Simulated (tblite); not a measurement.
A geometry optimisation, step by step.

Compound: C5H10GaO3 (charge -1).
Atom-mapped SMILES: `[CH2:1]=[CH:2][CH2:3][O:4][GaH-:5]1[O:6][CH2:7][CH2:8][O:9]1` (hydrogens: H10, H11 on C1; H12 on C2; H13, H14 on C3; H15 on Ga5; H16, H17 on C7; H18, H19 on C8)
Bond orders are those of one Lewis drawing.

Computed with GFN2-xTB (tblite), gas phase: L-BFGS steps from a force-field or distance-geometry start until the largest atomic force falls under 0.01 eV/Å. 9 of its 198 geometries are shown.

Step 0: E = -801.9294 eV, largest atomic force 2.158 eV/Å
```
atom  x, y, z in Å  |  force x, y, z in eV/Å
C1      3.595    0.069    0.213   -0.952  -0.270   0.413
C2      2.610   -0.506    0.912    1.452   0.396   0.014
C3      1.182   -0.366    0.542   -0.511  -0.041  -0.090
O4      0.960   -0.951   -0.724   -0.146   0.066   0.117
Ga5    -0.797   -0.710   -1.232    0.850  -1.166  -1.605
O6     -1.947   -1.180    0.070   -0.501   0.653   0.408
C7     -2.387    0.079    0.513   -0.297  -0.264   0.513
C8     -2.363    1.125   -0.617   -0.248   0.202  -0.338
O9     -1.176    1.046   -1.363   -0.665   0.412   0.580
H10     3.352    0.665   -0.660    0.205  -0.197   0.234
H11     4.619   -0.047    0.513    0.202   0.039  -0.158
H12     2.869   -1.097    1.803   -0.207   0.168  -0.390
H13     0.917    0.724    0.524    0.058  -0.444   0.078
H14     0.558   -0.867    1.310    0.055   0.219  -0.116
H15    -1.128   -1.472   -2.611    0.278   0.183   0.496
H16    -3.425   -0.022    0.919    0.304   0.093  -0.177
H17    -1.742    0.425    1.358   -0.262   0.037  -0.391
H18    -3.240    0.952   -1.298    0.382   0.055   0.495
H19    -2.466    2.141   -0.181    0.002  -0.143  -0.084
```

Step 25: E = -802.2113 eV, largest atomic force 0.113 eV/Å
```
atom  x, y, z in Å  |  force x, y, z in eV/Å
C1      3.648    0.064    0.203    0.025   0.015   0.045
C2      2.688   -0.512    0.901   -0.011  -0.029  -0.048
C3      1.224   -0.400    0.562    0.048   0.021   0.045
O4      0.943   -0.972   -0.687    0.011   0.035   0.011
Ga5    -0.763   -0.763   -1.300   -0.074   0.006  -0.064
O6     -2.036   -1.121    0.037    0.010   0.040   0.008
C7     -2.494    0.101    0.510   -0.009   0.099  -0.054
C8     -2.457    1.174   -0.606   -0.016  -0.042   0.090
O9     -1.319    1.027   -1.386   -0.032  -0.031  -0.002
H10     3.430    0.653   -0.672   -0.047   0.009   0.028
H11     4.689   -0.029    0.475    0.042  -0.050  -0.046
H12     2.931   -1.127    1.760    0.040   0.018   0.034
H13     0.954    0.671    0.570   -0.014   0.021  -0.001
H14     0.627   -0.887    1.349    0.041  -0.010   0.037
H15    -0.843   -1.578   -2.592   -0.028  -0.014  -0.004
H16    -3.528   -0.005    0.888    0.027  -0.010  -0.014
H17    -1.864    0.469    1.340   -0.049  -0.074   0.005
H18    -3.372    1.065   -1.215    0.060   0.032  -0.029
H19    -2.469    2.179   -0.145   -0.025  -0.037  -0.041
```

Step 49: E = -802.2519 eV, largest atomic force 0.153 eV/Å
```
atom  x, y, z in Å  |  force x, y, z in eV/Å
C1      3.726    0.015    0.072   -0.002   0.059   0.002
C2      2.849   -0.557    0.876    0.075  -0.038   0.001
C3      1.361   -0.345    0.765   -0.013  -0.005   0.002
O4      0.923   -0.827   -0.475   -0.139  -0.022   0.059
Ga5    -0.748   -0.704   -1.184    0.039  -0.026   0.061
O6     -2.156   -1.108   -0.015   -0.048   0.055  -0.032
C7     -2.728    0.088    0.399    0.001  -0.039   0.064
C8     -2.553    1.203   -0.662    0.038   0.000  -0.022
O9     -1.357    1.058   -1.352   -0.018  -0.038   0.002
H10     3.403    0.717   -0.677    0.026  -0.003  -0.027
H11     4.784   -0.203    0.120   -0.022   0.032  -0.004
H12     3.189   -1.279    1.609   -0.043  -0.022   0.047
H13     1.124    0.726    0.883    0.093   0.062  -0.071
H14     0.850   -0.865    1.591    0.031  -0.083   0.008
H15    -0.642   -1.634   -2.387   -0.017   0.053  -0.073
H16    -3.804   -0.057    0.609    0.004  -0.034  -0.052
H17    -2.254    0.425    1.337   -0.013   0.065   0.023
H18    -3.409    1.173   -1.361    0.050  -0.035   0.021
H19    -2.567    2.184   -0.155   -0.044   0.020  -0.010
```

Step 74: E = -802.3270 eV, largest atomic force 0.047 eV/Å
```
atom  x, y, z in Å  |  force x, y, z in eV/Å
C1      3.778   -0.069   -0.187   -0.015   0.010   0.003
C2      3.095   -0.699    0.750   -0.035  -0.012  -0.021
C3      1.679   -0.324    1.111   -0.032   0.003  -0.013
O4      0.820   -0.798    0.116   -0.010   0.008  -0.003
Ga5    -0.716   -0.565   -0.767    0.005  -0.012   0.003
O6     -2.345   -1.057    0.008    0.011   0.014   0.012
C7     -3.129    0.073    0.187    0.006  -0.009   0.006
C8     -2.684    1.222   -0.754   -0.010  -0.002  -0.012
O9     -1.313    1.196   -0.966    0.029   0.003   0.005
H10     3.345    0.774   -0.700    0.042   0.019   0.007
H11     4.763   -0.377   -0.501    0.011   0.000   0.006
H12     3.503   -1.576    1.237    0.020  -0.011   0.006
H13     1.608    0.771    1.200   -0.002   0.007   0.001
H14     1.413   -0.761    2.088    0.025  -0.012  -0.009
H15    -0.389   -1.364   -2.025   -0.006  -0.019   0.009
H16    -4.187   -0.173   -0.013    0.004   0.015   0.004
H17    -3.057    0.430    1.229   -0.021  -0.008   0.002
H18    -3.222    1.114   -1.710   -0.009   0.002  -0.009
H19    -2.972    2.192   -0.312   -0.013   0.003   0.000
```

Step 98: E = -802.3466 eV, largest atomic force 0.093 eV/Å
```
atom  x, y, z in Å  |  force x, y, z in eV/Å
C1      3.906    0.003   -0.132   -0.006  -0.002   0.058
C2      3.125   -0.743    0.629    0.073   0.012  -0.021
C3      1.746   -0.336    1.075    0.037  -0.016  -0.024
O4      0.827   -0.797    0.131   -0.024  -0.059   0.040
Ga5    -0.768   -0.594   -0.630   -0.017   0.018  -0.055
O6     -2.391   -0.993    0.210   -0.053   0.058   0.014
C7     -3.239    0.105    0.177   -0.024   0.010   0.000
C8     -2.710    1.211   -0.781    0.046  -0.031   0.021
O9     -1.330    1.165   -0.894    0.075   0.004  -0.054
H10     3.604    0.991   -0.439   -0.015   0.020   0.019
H11     4.869   -0.331   -0.493   -0.048  -0.036   0.022
H12     3.423   -1.748    0.906    0.007   0.009  -0.053
H13     1.694    0.758    1.173    0.019   0.014   0.003
H14     1.541   -0.784    2.062   -0.021   0.036   0.015
H15    -0.529   -1.488   -1.849   -0.003   0.008   0.013
H16    -4.244   -0.206   -0.166    0.036  -0.003   0.027
H17    -3.354    0.530    1.191    0.038  -0.023  -0.042
H18    -3.174    1.059   -1.770   -0.056   0.037   0.025
H19    -3.007    2.208   -0.409   -0.065  -0.055  -0.008
```

Step 123: E = -802.3892 eV, largest atomic force 0.058 eV/Å
```
atom  x, y, z in Å  |  force x, y, z in eV/Å
C1      4.068    0.117    0.222    0.000   0.029   0.012
C2      3.091   -0.741    0.456   -0.011   0.005  -0.008
C3      1.687   -0.353    0.820   -0.005   0.003  -0.007
O4      0.789   -0.934   -0.075    0.021   0.005  -0.016
Ga5    -0.857   -0.738   -0.746   -0.035  -0.016   0.030
O6     -2.312   -0.904    0.407    0.004   0.025  -0.041
C7     -3.171    0.176    0.298   -0.023  -0.024   0.015
C8     -2.728    1.184   -0.814   -0.030  -0.031   0.022
O9     -1.429    0.968   -1.237    0.041  -0.015   0.011
H10     3.904    1.182    0.293    0.036  -0.042   0.018
H11     5.066   -0.195   -0.047   -0.031  -0.003  -0.012
H12     3.248   -1.807    0.348    0.003   0.020   0.005
H13     1.600    0.743    0.824    0.013   0.016   0.017
H14     1.483   -0.708    1.848    0.015  -0.003  -0.016
H15    -0.783   -1.801   -1.840    0.007  -0.007  -0.003
H16    -4.188   -0.181    0.059   -0.026   0.012   0.011
H17    -3.229    0.705    1.266    0.023   0.012  -0.013
H18    -3.425    1.084   -1.664    0.007   0.021  -0.010
H19    -2.822    2.213   -0.425   -0.009  -0.005  -0.014
```

Step 148: E = -802.4028 eV, largest atomic force 0.041 eV/Å
```
atom  x, y, z in Å  |  force x, y, z in eV/Å
C1      4.150    0.100    0.395    0.011   0.022  -0.001
C2      3.086   -0.675    0.295   -0.003  -0.031   0.027
C3      1.697   -0.302    0.731   -0.005   0.000   0.002
O4      0.745   -0.930   -0.065    0.001   0.006   0.001
Ga5    -0.918   -0.799   -0.714    0.002   0.002   0.008
O6     -2.426   -0.948    0.378    0.012   0.008  -0.002
C7     -3.188    0.208    0.325    0.008  -0.008   0.008
C8     -2.757    1.134   -0.851   -0.013  -0.008  -0.001
O9     -1.442    0.914   -1.227   -0.005   0.009  -0.011
H10     4.082    1.097    0.800    0.016   0.013   0.003
H11     5.131   -0.222    0.083   -0.010   0.001  -0.005
H12     3.159   -1.669   -0.126   -0.001  -0.020  -0.017
H13     1.591    0.793    0.713   -0.003   0.001   0.005
H14     1.583   -0.623    1.785   -0.003  -0.008  -0.002
H15    -0.840   -1.919   -1.749    0.006   0.005  -0.010
H16    -4.253   -0.055    0.197   -0.009   0.008   0.014
H17    -3.094    0.767    1.271    0.001   0.001   0.004
H18    -3.434    0.951   -1.702    0.004   0.003  -0.006
H19    -2.882    2.188   -0.545   -0.009  -0.005  -0.015
```

Step 172: E = -802.4091 eV, largest atomic force 0.021 eV/Å
```
atom  x, y, z in Å  |  force x, y, z in eV/Å
C1      4.140    0.085    0.343    0.002  -0.007   0.011
C2      3.081   -0.704    0.337    0.013  -0.009  -0.002
C3      1.709   -0.323    0.813   -0.006  -0.009  -0.007
O4      0.743   -0.858   -0.034    0.006   0.018  -0.008
Ga5    -0.894   -0.720   -0.733   -0.005   0.001   0.001
O6     -2.410   -0.944    0.338    0.002   0.004  -0.006
C7     -3.171    0.215    0.326    0.000  -0.008   0.007
C8     -2.808    1.118   -0.882    0.005   0.000  -0.007
O9     -1.471    0.987   -1.230    0.012  -0.012  -0.004
H10     4.090    1.097    0.714   -0.007   0.001  -0.006
H11     5.105   -0.242   -0.012   -0.003  -0.001   0.002
H12     3.142   -1.713   -0.053    0.004   0.016  -0.001
H13     1.635    0.773    0.883    0.004  -0.019   0.006
H14     1.581   -0.731    1.835    0.001   0.009   0.000
H15    -0.753   -1.785   -1.818   -0.008   0.005   0.009
H16    -4.244   -0.041    0.273    0.002  -0.004   0.002
H17    -3.009    0.787    1.255   -0.005   0.009   0.004
H18    -3.454    0.837   -1.730   -0.004   0.002  -0.003
H19    -3.022    2.172   -0.631   -0.013   0.003   0.002
```

Step 197: E = -802.4106 eV, largest atomic force 0.009 eV/Å
```
atom  x, y, z in Å  |  force x, y, z in eV/Å
C1      4.162    0.076    0.396   -0.002  -0.001  -0.003
C2      3.097   -0.701    0.314   -0.001   0.001  -0.002
C3      1.717   -0.330    0.779    0.003   0.000   0.004
O4      0.756   -0.837   -0.090    0.007   0.004   0.003
Ga5    -0.901   -0.705   -0.740   -0.003  -0.003  -0.006
O6     -2.381   -0.908    0.386    0.003   0.004  -0.003
C7     -3.162    0.237    0.347    0.004  -0.001   0.001
C8     -2.838    1.101   -0.900   -0.002  -0.004  -0.001
O9     -1.505    0.983   -1.265    0.001  -0.001   0.002
H10     4.106    1.068    0.816    0.002  -0.002   0.001
H11     5.135   -0.239    0.053   -0.002  -0.002   0.000
H12     3.161   -1.687   -0.127   -0.001   0.001  -0.001
H13     1.647    0.763    0.881   -0.003  -0.002  -0.001
H14     1.578   -0.764    1.789   -0.001   0.002   0.002
H15    -0.794   -1.786   -1.814    0.003   0.000   0.001
H16    -4.232   -0.039    0.327    0.002   0.000  -0.003
H17    -2.991    0.846    1.251   -0.003   0.005   0.004
H18    -3.493    0.772   -1.725   -0.004  -0.001  -0.002
H19    -3.073    2.159   -0.687    0.000  -0.001   0.004
```

Problem. Summarise the path.

Solution. The energy falls by 11.10 kcal/mol from step 0 to step 197; nine tenths of that is first reached at step 106. It rises by more than 0.2 meV at steps 59, 101 and 109. The largest force goes from 2.158 to 0.009 eV/Å. Among the bonds Ga5–H15 changes most, from 1.610 to 1.527 Å; the atoms move by 0.958 Å rms after alignment.

Problem. Follow the three bonds and two angles with the largest change from start to end.

Solution. 
```tsv
step	E above end (kcal/mol)	largest force (eV/Å)	Ga5–H15 (Å)	Ga5–O6 (Å)	Ga5–O9 (Å)	C3–O4–Ga5 (°)	O4–Ga5–H15 (°)
0	11.10	2.158	1.610	1.800	1.802	110.0	111.7
9	5.59	0.203	1.544	1.874	1.865	112.9	114.0
17	4.91	0.099	1.532	1.878	1.876	114.1	106.9
26	4.54	0.143	1.532	1.880	1.875	116.8	105.9
34	4.28	0.090	1.532	1.878	1.870	121.0	106.1
43	4.01	0.121	1.522	1.871	1.870	123.4	104.5
51	3.51	0.166	1.524	1.873	1.870	129.9	101.1
60	2.58	0.164	1.522	1.869	1.857	146.0	97.9
69	1.99	0.066	1.525	1.874	1.869	147.0	98.6
77	1.91	0.040	1.526	1.868	1.873	147.0	98.8
86	1.84	0.044	1.527	1.868	1.873	147.8	98.8
94	1.64	0.098	1.523	1.872	1.860	148.3	97.2
103	1.30	0.079	1.530	1.873	1.865	146.2	97.2
111	0.71	0.119	1.532	1.870	1.867	143.0	98.1
120	0.53	0.083	1.528	1.862	1.864	142.2	98.1
128	0.41	0.104	1.530	1.855	1.866	141.8	98.5
137	0.27	0.053	1.527	1.863	1.859	143.1	98.4
146	0.18	0.025	1.527	1.868	1.864	144.3	98.3
154	0.16	0.032	1.527	1.868	1.865	144.0	98.3
163	0.07	0.049	1.528	1.869	1.866	146.4	98.2
171	0.04	0.022	1.527	1.870	1.868	147.7	98.0
180	0.02	0.016	1.527	1.868	1.868	148.1	98.0
188	0.01	0.020	1.527	1.870	1.867	148.4	98.0
197	0.00	0.009	1.527	1.870	1.868	147.3	98.0
```

The cost below is that of the whole relaxation. On one thread, Intel Xeon at 2.50 GHz (x86_64), no GPU, shared host with 64 logical CPUs at a one-minute load of 55, this took 6.1 s wall, 4.8 s CPU.
